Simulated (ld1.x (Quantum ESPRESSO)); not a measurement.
# tantalum: TM semilocal pseudisation with LDA (PZ), scalar-relativistic reference atom.

Input for ld1.x (Quantum ESPRESSO) 7.5:

```
&input
   title='Ta', zed=73., rel=1, dft='PZ', iswitch=3,
   config='[Xe] 4f14 5d3 6s2 6p0',
   nld=3, rlderiv=2.00, eminld=-7.0, emaxld=5.0, deld=0.02
 /
 &inputp
   pseudotype=1, tm=.true., lloc=0,
   nlcc=.true., new_core_ps=.true., rcore=1.00,
   file_pseudopw='Ta.pp', file_wfcaegen='ae.wfc', file_wfcncgen='nc.wfc'
 /
3
5P  2  1   6.00   0.00  1.55  1.55  0.0
5D  3  2   3.00   0.00  1.85  1.85  0.0
5S  1  0   2.00   0.00  1.15  1.15  0.0
 &test
   configts(1)='5s2 5p6 5d3 6s2 6p0'
 /
```

Command:

```bash
ld1.x < Ta.in > Ta.out
```

The program printed (shortened: banner, matrices, multipoles, cross overlaps and the repeated all-electron block are left out):

```
Program LD1 v.7.5
     --------------------------- All-electron run ----------------------------

     Ta
     scalar relativistic calculation

     atomic number is 73.00
     dft =PZ   lsd =0 sic =0 latt =0  beta=0.20 tr2=1.0E-14
     Exchange-correlation= PZ
                           (   1   1   0   0   0   0   0)
     mesh =1273 r(mesh) = 100.43799 a.u. xmin = -7.00 dx = 0.01250
     1 Ry =  13.60569312 eV, c = 137.03599908

     n l     nl                  e(Ry)          e(Ha)          e(eV)
     1 0     1S 1( 2.00)     -4947.5413     -2473.7707    -67314.7290
     2 0     2S 1( 2.00)      -850.1251      -425.0626    -11566.5414
     2 1     2P 1( 6.00)      -745.2664      -372.6332    -10139.8659
     3 0     3S 1( 2.00)      -194.7102       -97.3551     -2649.1678
     3 1     3P 1( 6.00)      -163.5280       -81.7640     -2224.9112
     4 0     4S 1( 2.00)       -39.6484       -19.8242      -539.4444
     4 1     4P 1( 6.00)       -29.4150       -14.7075      -400.2117
     3 2     3D 1(10.00)      -127.0844       -63.5422     -1729.0709
     5 0     5S 1( 2.00)        -5.3793        -2.6896       -73.1890
     5 1     5P 1( 6.00)        -2.9075        -1.4537       -39.5579
     4 2     4D 1(10.00)       -16.3170        -8.1585      -222.0035
     4 3     4F 1(14.00)        -1.8323        -0.9162       -24.9300
     5 2     5D 1( 3.00)        -0.2782        -0.1391        -3.7851
     6 0     6S 1( 2.00)        -0.4131        -0.2065        -5.6204
     6 1     6P 1( 0.00)        -0.1089        -0.0545        -1.4821

     final scf error:  9.2E-15 reached in  30 iterations

     Etot =  -31190.698092 Ry,  -15595.349046 Ha, -424371.066530 eV

     Ekin =   34267.250156 Ry,   17133.625078 Ha,  466229.689786 eV
     Encl =  -77054.293782 Ry,  -38527.146891 Ha,-1048377.075013 eV
     Eh   =   12208.123594 Ry,    6104.061797 Ha,  166099.983224 eV
     Exc  =    -611.778059 Ry,    -305.889029 Ha,   -8323.664526 eV

     normalization and overlap integrals

     s(1S/1S) =  1.000000  <r> =   0.0187  <r2> =    0.0005  r(max) =   0.0116
     s(2S/2S) =  1.000000  <r> =   0.0790  <r2> =    0.0074  r(max) =   0.0670
     s(2P/2P) =  1.000000  <r> =   0.0706  <r2> =    0.0061  r(max) =   0.0549
     s(3S/3S) =  1.000000  <r> =   0.2050  <r2> =    0.0480  r(max) =   0.1891
     s(3P/3P) =  1.000000  <r> =   0.2050  <r2> =    0.0487  r(max) =   0.1868
     s(4S/4S) =  1.000000  <r> =   0.4590  <r2> =    0.2379  r(max) =   0.4315
     s(4P/4P) =  1.000000  <r> =   0.4880  <r2> =    0.2710  r(max) =   0.4480
     s(3D/3D) =  1.000000  <r> =   0.1857  <r2> =    0.0404  r(max) =   0.1510
     s(5S/5S) =  1.000000  <r> =   1.0994  <r2> =    1.3600  r(max) =   0.9847
     s(5P/5P) =  1.000000  <r> =   1.2943  <r2> =    1.9046  r(max) =   1.1298
     s(4D/4D) =  1.000000  <r> =   0.5233  <r2> =    0.3177  r(max) =   0.4593
     s(4F/4F) =  1.000000  <r> =   0.6394  <r2> =    0.5210  r(max) =   0.4424
     s(5D/5D) =  1.000000  <r> =   2.2477  <r2> =    6.2458  r(max) =   1.5833
     s(6S/6S) =  1.000000  <r> =   3.2782  <r2> =   12.2671  r(max) =   2.7443
     s(6P/6P) =  1.000000  <r> =   4.8420  <r2> =   27.3461  r(max) =   3.8944

     ------------------------ End of All-electron run ------------------------

     --------------------- Generating NC pseudopotential ---------------------

      Generating local pot.: lloc=0, matching radius rcloc =   1.1500

      Computing core charge for nlcc:

       r > 1.01 : true rho core
      Core charge pseudized with two Bessel functions
      Integrated core pseudo-charge :  21.35

      Wfc   5P  rcut= 1.544  Using Troullier-Martins method

      Wfc   5D  rcut= 1.840  Using Troullier-Martins method

     ------------------- End of pseudopotential generation -------------------

     Computing logarithmic derivative in   1.99533
     Computing logarithmic derivative in   1.99533
     Computing the partial wave expansion
       no projector for channel:   0
     R is outside the sphere for l=    1 j= 0.00
     R is outside the sphere for l=    2 j= 0.00

     ---------------------- Testing the pseudopotential ----------------------

     Ta
     scalar relativistic calculation

     atomic number is 73.00   valence charge is 13.00
     dft =PZ   lsd =0 sic =0 latt =0  beta=0.20 tr2=1.0E-14
     mesh =1273 r(mesh) = 100.43799 xmin = -7.00 dx = 0.01250

     n l     nl             e AE (Ry)        e PS (Ry)    De AE-PS (Ry)
     1 0     5S   1( 2.00)       -5.37930       -5.37938        0.00009
     2 1     5P   1( 6.00)       -2.90745       -2.90747        0.00002
     3 2     5D   1( 3.00)       -0.27820       -0.27819       -0.00000
     2 0     6S   1( 2.00)       -0.41309       -0.41858        0.00549  !
     3 1     6P   1( 0.00)       -0.10893       -0.11118        0.00225

     eps = 9.1E-15  iter = 16

     Etot =  -31190.698092 Ry,  -15595.349046 Ha, -424371.066530 eV
     Etotps =  -172.429147 Ry,     -86.214574 Ha,   -2346.018060 eV

     Ekin =      35.775179 Ry,      17.887590 Ha,     486.746113 eV
     Encl =    -226.702450 Ry,    -113.351225 Ha,   -3084.443961 eV
     Ehrt =      90.095774 Ry,      45.047887 Ha,    1225.815450 eV
     Ecxc =     -73.516735 Ry,     -36.758367 Ha,   -1000.246130 eV
     (Ecc =     -54.739954 Ry,     -27.369977 Ha,    -744.775016 eV)
     Epseu=       1.919084 Ry,       0.959542 Ha,      26.110468 eV

     ---------------------- End of pseudopotential test ----------------------
```

ld1.x takes every shell without a wave as core, so the model core holds the 6s electrons as well and exchange and correlation see them twice. This cancels in the reference configuration, but the file is broken for other ones, and its errors say nothing about a proper core correction.

Generation and configuration tests took about 2.4 s on one core of a shared server CPU.
